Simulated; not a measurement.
Reactions of `COCC=N`.

Isolated molecules relaxed with PBE0-D4/def2-TZVP; ΔE leaves out vibrations. CCSD(T)/CBS is the MP2 limit (def2-TZVPP, def2-QZVPP) plus CCSD(T) − MP2 in def2-TZVPP, frozen cores. This one scheme is used for every species. DFT in def2-TZVPP. For Se outer-core shells are correlated without core-valence functions, which leaves a few kJ/mol of doubt a bond. Scalar relativity is left out up to krypton. Each species was taken in one conformer, which may not be the lowest.

```csv
reaction,B2PLYP (kJ/mol),MP2/CBS(def2) (kJ/mol),PBE-D4 (kJ/mol),ωB97M-V (kJ/mol)
`COCC=N` + `N=CF` → `N=CN=CF` + `COC`,-4,3,-7,3
`COCC=N` + `COC=O` → `COCCOC=O` + `C=N`,10,7,9,6
`COCC=N` + `CCO` → `CCOC` + `N=CCO`,-24,-24,-27,-24
`COCC=N` + H₂Se → `N=C[SeH]` + `COC`,2,3,-3,9
`COCC=N` + H₂ → `COC` + `C=N`,-43,-32,-32,-36
`COCC=N` + `OB(O)O[SiH3]` → `COB(O)O[SiH3]` + `N=CCO`,7,7,2,6
`COCC=N` + H₂ → `CC=N` + CH₃OH,-102,-99,-94,-97
`COCC=N` + `C[SeH]` → `C[Se]CC=N` + CH₃OH,-38,-57,-44,-39
```

Q: Give the CCSD(T)/CBS values in the same order. (Best estimate.)

A: Computed: 4, 6, -22, 9, -36, 7, -99, -47 kJ/mol.

Largest T1 diagnostic: 0.015, for `COC=O`.

Wall-clock times of runs on species here: PBE0-D4/def2-TZVP vibrational analysis (15 runs), 0.15 s to 5.2 min each. They ran on 2 to 4 threads of various AMD EPYC and Arm Neoverse processors (where recorded). Some shared hosts; development build.
